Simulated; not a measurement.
A set of 12 reactions (redistribution), with CCSD(T)/CBS values in kJ/mol:

| reaction | ΔE |
| --- | --- |
| `O[SiH](F)CF` + `[F][Ga]([SH])[SH]` → `O[SiH](S)CF` + `[F][Ga]([F])[SH]` | 101.9 |
| `N[SiH]([SiH3])[InH2]` + `Cl[SiH2]Br` → `N[SiH2][InH2]` + `[SiH3][SiH](Cl)Br` | -1.5 |
| `[Cl][GeH2][S][GeH3]` + `OC[SiH2]Br` → `[Cl][GeH2][SiH2]Br` + `OC[S][GeH3]` | 76.6 |
| `N[SiH2][SiH](N)Cl` + `F[SiH3]` → `N[SiH](F)Cl` + `N[SiH2][SiH3]` | -24.2 |
| `C=C1N[SiH]1N` + `F[SiH](Cl)Cl` → `C=C1N[SiH]1Cl` + `N[SiH](F)Cl` | -1.5 |
| `S[SiH2][GaH][I]` + `F[SiH2]F` → `[F][GaH][I]` + `F[SiH2][SiH2]S` | 103.1 |
| `[NH2][Zr]([NH2])([F])[Cl]` + `[CH3][Re](=[O])(=[O])=[O]` → `[CH3][Zr]([NH2])([NH2])[Cl]` + `[O]=[Re](=[O])(=[O])[F]` | 169.6 |
| `N[AsH]CO` + `BN(C)C` → `OC[AsH2]` + `BN(C)CN` | 34.1 |
| `[F][Zn][C]1=CC1` + `C[SiH2][GeH3]` → `C[SiH2][Zn][F]` + `[GeH3][C]1=CC1` | -1.4 |
| `C=N[SiH](O)[SiH3]` + `CN[SiH2][GaH2]` → `[SiH3]N[SiH2][GaH2]` + `C=N[SiH](C)O` | -165.3 |
| `C=N[SiH](O)[SiH3]` + `[NH2][Zr]([F])([F])[F]` → `C=N[SiH](N)[SiH3]` + `[OH][Zr]([F])([F])[F]` | -27.6 |
| `F[SiH](Cl)N[SiH3]` + `[CH3][Sn]([F])([F])[SiH3]` → `C[SiH](F)N[SiH3]` + `[F][Sn]([F])([SiH3])[Cl]` | 5.3 |

Program: an electronic-structure code. Geometries: PBE0-D4/def2-TZVP. ΔE: electronic, gas phase. CCSD(T)/CBS is the MP2 limit (def2-TZVPP, def2-QZVPP) plus CCSD(T) − MP2 in def2-TZVPP, frozen cores. This one scheme is used for every species. Functionals use def2-TZVPP. B3LYP here is the variant with VWN-RPA as its local correlation; programs differ in this. Elements past krypton have def2 core potentials. For As, Br, Ga, Ge, I, In, Re, Sn, Zr outer-core shells are correlated without core-valence functions, which leaves a few kJ/mol of doubt a bond. Scalar relativity is left out up to krypton. Each species was taken in one conformer, which may not be the lowest.

(1) Give the mean, mean absolute and largest difference (level minus CCSD(T)/CBS, kJ/mol) for: r2SCAN-D4, PBE0-D4, B3LYP-D4, ωB97M-V, B2PLYP, PBE, r2SCAN, PBE0, MP2/def2-TZVPP, SCS-MP2/def2-TZVPP, HF/def2-QZVPP, MP2/def2-QZVPP, SCS-MP2/def2-QZVPP, MP2/CBS(def2). (Best estimate.)

The largest T1 diagnostic in the set is 0.024, for `[O]=[Re](=[O])(=[O])[F]` (customary mark 0.02).

CCSD(T)/CBS is a level of theory with its own doubt, and the functionals carry their triple-zeta basis error, so these figures describe this set and don't rank the functionals.

## Answers

(1) The program gave:
```
             level  mean  mean absolute  largest
         r2SCAN-D4  -3.2            4.8    -15.4
           PBE0-D4  -2.2            5.0     15.3
          B3LYP-D4  -1.3            4.0     11.9
           ωB97M-V  -1.8            2.3     -6.3
            B2PLYP  -1.2            3.1     -9.5
               PBE  -3.5            8.8     27.8
            r2SCAN  -3.2            5.0    -15.0
              PBE0  -2.3            5.7     19.0
    MP2/def2-TZVPP  -0.1            4.3     -9.5
SCS-MP2/def2-TZVPP  -0.1            3.4     -7.8
     HF/def2-QZVPP   1.2            6.2     14.6
    MP2/def2-QZVPP  -0.2            4.0    -11.2
SCS-MP2/def2-QZVPP  -0.2            2.8     -6.9
     MP2/CBS(def2)   0.0            4.0    -11.9
```

Wall-clock times of runs on species here (4 to 14 atoms): PBE0-D4/def2-TZVPP single point (46 runs), 0.55 to 7.5 s each on 2 to 4 threads, plus one NVIDIA H100 GPU for one of the runs; r2SCAN-D4/def2-TZVPP single point (46 runs), 1.1 to 12 s each on 2 to 4 threads, plus one NVIDIA H100 GPU for one of the runs; wB97M-V/def2-TZVPP single point (46 runs), 2 to 23 s each on 2 to 4 threads, plus one NVIDIA H100 GPU for one of the runs; CCSD(T)/def2-QZVPP single point (4 runs), 11 to 21 s each on 2 to 4 threads, plus one NVIDIA H100 GPU for 2 of the runs; PBE0-D4/def2-TZVP relaxation (46 runs), 2.6 s to 2.3 min each on 2 to 4 threads, plus one NVIDIA H100 GPU for 3 of the runs; PBE0-D4/def2-TZVP vibrational analysis (39 runs), 4.1 s to 5 min each on 2 to 4 threads, plus one NVIDIA H100 GPU for 2 of the runs. They ran on various AMD EPYC, Arm Neoverse and Intel Xeon processors (where recorded). Some hosts and some GPUs were shared with other jobs. The program was a development build.
